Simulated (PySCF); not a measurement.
## Electron correlation in In (indium, neutral)

[Kr] 4d10 5s2 5p1, 2P determinant. All numbers are calculated (PySCF 2.14, the spin-free X2C one-electron Hamiltonian (Gaussian nucleus), in Sapporo-DKH3-DZP-2012). Frozen: [Ar] 3d10; 21 electrons correlated.

```csv
level,correlation energy (mhartree)
CCSD,-517.44
(T),-7.37
CCSD(T),-524.81
```

Diagnostics: T1 = 0.0095, D1 = 0.0481, largest double amplitude 0.061.

Cost of the coupled-cluster step: about 9 core-seconds, for 21 correlated electrons.
